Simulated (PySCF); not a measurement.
This PySCF input asks for the NMR shieldings of `InChI=1S/C3H13FSSi3/c1-3(5)2-6-8-7-4/h3,5H,2,6-8H2,1H3/t3-/m0/s1`; the geometry comes from GFN2-xTB.

```python
import basis_set_exchange as bse
import numpy as np
from pyscf import gto, dft
from pyscf.prop import nmr

atoms = """
C    -2.330402    1.316991   -0.753526
C    -1.325984    0.268676   -0.302961
S    -2.137795   -1.374292   -0.174349
C    -0.640182    0.629784    1.001826
Si    0.523563   -0.736736    1.662934
Si    1.904572   -1.525542   -0.033146
Si    2.809877    0.068509   -1.445489
F     1.716885    1.265004   -1.547048
H    -1.817693    2.259488   -0.936111
H    -2.823817    1.007310   -1.672257
H    -3.087773    1.477146    0.013163
H    -0.582075    0.115689   -1.089200
H    -2.959798   -1.039558    0.819268
H    -0.075223    1.550176    0.840010
H    -1.401445    0.861949    1.750608
H     1.279104   -0.082576    2.745695
H    -0.296636   -1.758431    2.326834
H     1.208403   -2.534187   -0.848965
H     3.028160   -2.269999    0.561994
H     3.012589   -0.268709   -2.851922
H     3.986749    0.786251   -0.964178
"""
names = dict.fromkeys(["C", "S", "Si", "F", "H"], "pcSseg-1")
basis = {el: gto.basis.parse(bse.get_basis(n, elements=[el], fmt="nwchem")) for el, n in names.items()}
mol = gto.M(atom=atoms, basis=basis, charge=0, verbose=0)
mf = dft.RKS(mol, xc="PBE0")
mf.grids.level = 2
mf.grids.alignment = dft.numint.BLKSIZE   # the property module wants whole blocks of grid points
mf.conv_tol = 1e-9
mf.kernel()

calc = nmr.RKS(mf)   # GIAO
C = mf.mo_coeff
Co = C[:, mf.mo_occ > 0]
resp = mf.gen_response(singlet=True, hermi=2)
def vind(x):   # induced exchange potential for any number of trial vectors
    d = np.einsum("pi,xij,qj->xpq", C, 2 * x.reshape(-1, C.shape[1], Co.shape[1]), Co, optimize=True)
    return np.einsum("xpq,pi,qj->xij", resp(d - d.transpose(0, 2, 1)), C, Co, optimize=True).ravel()
mo1, _ = nmr.rhf.solve_mo1(calc, with_cphf=vind)
sigma = calc.kernel(mo1)
for i, s in enumerate(sigma):   # ppm
    w = np.linalg.eigvalsh((s + s.T) / 2)
    print("%2d %-2s iso %8.1f  s11 %8.1f  s22 %8.1f  s33 %8.1f" % (i, mol.atom_pure_symbol(i), w.mean(), *w))
```

Task: What are the results?

Result: 
```
 0 C  iso    152.3  s11    131.1  s22    140.9  s33    184.9
 1 C  iso    143.0  s11    127.4  s22    149.6  s33    151.9
 2 S  iso    510.9  s11    360.9  s22    429.2  s33    742.4
 3 C  iso    158.4  s11    141.3  s22    149.7  s33    184.1
 4 Si iso    422.7  s11    389.2  s22    413.6  s33    465.3
 5 Si iso    483.1  s11    462.5  s22    490.2  s33    496.5
 6 Si iso    331.2  s11    236.2  s22    319.1  s33    438.2
 7 F  iso    429.5  s11    364.5  s22    456.4  s33    467.6
 8 H  iso     30.1  s11     25.2  s22     27.9  s33     37.1
 9 H  iso     29.8  s11     25.4  s22     27.3  s33     36.6
10 H  iso     30.6  s11     27.5  s22     28.6  s33     35.9
11 H  iso     29.2  s11     24.7  s22     27.7  s33     35.1
12 H  iso     30.5  s11     24.9  s22     28.4  s33     38.2
13 H  iso     30.2  s11     26.3  s22     28.0  s33     36.3
14 H  iso     30.7  s11     26.9  s22     30.0  s33     35.2
15 H  iso     27.6  s11     23.8  s22     25.3  s33     33.6
16 H  iso     27.0  s11     22.9  s22     26.3  s33     31.9
17 H  iso     28.1  s11     24.2  s22     26.8  s33     33.2
18 H  iso     28.6  s11     24.8  s22     25.6  s33     35.3
19 H  iso     25.8  s11     22.2  s22     24.4  s33     30.9
20 H  iso     25.9  s11     22.3  s22     24.5  s33     31.1
```

These numbers come from an equivalent density-fitted implementation of the same equations, which agrees with the script to about 0.01 ppm for H and up to a few tenths of a ppm for heavy atoms, so last digits may differ.

Task: Turn these shieldings into chemical shifts. Referencing at the same level of theory: TMS for 13C (σ = 186.93 ppm) and 29Si (σ = 349.16 ppm) and 1H (σ = 31.72 ppm); 33S (σ = 503.73 ppm) vs CS2; 19F (σ = 170.95 ppm) against CFCl3.

Result: Averaging equivalent atoms: C 1: 43.9; C 0: 34.6; C 3: 28.6; S 2: -7; Si 6: 18.0; Si 4: -73.6; Si 5: -133.9; F 7: -258.6; H 19: 5.91; H 20: 5.78; H 16: 4.67; H 15: 4.15; H 17: 3.65; H 18: 3.13; H 11: 2.54; H 8/9/10: 1.56; H 13: 1.50; H 12: 1.21; H 14: 0.98 ppm. Unscaled 19F shifts against computed CFCl3 carry errors that often reach 10 to 50 ppm.

Size and cost of the density-fitted run: 229 basis functions, 3.6 min wall time (2.2 min CPU) on 1 thread of an Intel Xeon, shared host; peak memory 1.1 GiB.
